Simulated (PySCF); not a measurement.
# Computed properties of C2H5BBrCl, SMILES CCB(Cl)Br

B(Cl)(Br)(Et) (C2H5BBrCl), SMILES CCB(Cl)Br. The structure is a stationary point at B3LYP-D3(BJ)/def2-SVP. One conformer was computed; it need not be the lowest. All values are computed for the isolated molecule unless a solvent is named; none is compared with measurement here.

**Structure.** All 24 harmonic modes at B3LYP-D3(BJ)/def2-SVP (PySCF) are real, so it is a minimum. With heavy atoms numbered as in [B:1]([Cl:2])([Br:3])[CH2:4][CH3:5], the shortest bond between them is C4–C5 at 1.531 Å and the longest B1–Br3 at 1.930 Å.

**Vibrations.** The strongest infrared lines (harmonic, unscaled, degenerate partners summed) lie at 859 cm⁻¹ (268 km/mol, B 77 %, H 12 %), 1063 cm⁻¹ (86 km/mol, H 40 %, B 30 %, C 28 %), 1090 cm⁻¹ (70 km/mol, H 38 %, C 34 %, B 27 %). The softest mode is at 33 cm⁻¹ and the zero-point energy is 44.5 kcal/mol.

**Electronic structure.** CAM-B3LYP/def2-TZVP (PySCF) places the frontier levels at -9.69 and -0.23 eV, a gap of 9.46 eV, and gives a dipole moment of 1.56 D and a mean polarisability of 68.9 bohr³. PBE/def2-TZVP (PySCF) at the same geometry gives -7.04 and -2.31 eV, so its gap is 4.73 eV narrower. An orbital gap is neither the optical nor the fundamental gap.

**Excitations.** TDA-PBE0/def2-SVPD (PySCF) has S1 at 5.35 eV (232 nm, f = 0.000, dark); the most intense of the 10 singlets computed lies at 7.46 eV (f = 0.16). T1 (TDA) is at 5.15 eV, 0.20 eV under S1. TDA-PBE/def2-SVPD (PySCF) puts S1 at 4.75 eV. No vertical singlet excitation falls in the visible range (under 3.1 eV).

**NMR.** GIAO shifts at B3LYP/pcSseg-1 (PySCF) (non-relativistic, atoms alike by connectivity averaged): ¹³C from 13.9 to 30.8 ppm against TMS; ¹H from 1.4 to 2.0 ppm against TMS; ¹¹B at 65.6 ppm against BF3. Without spin–orbit terms, shifts of atoms bonded to Cl or Br come out too high.
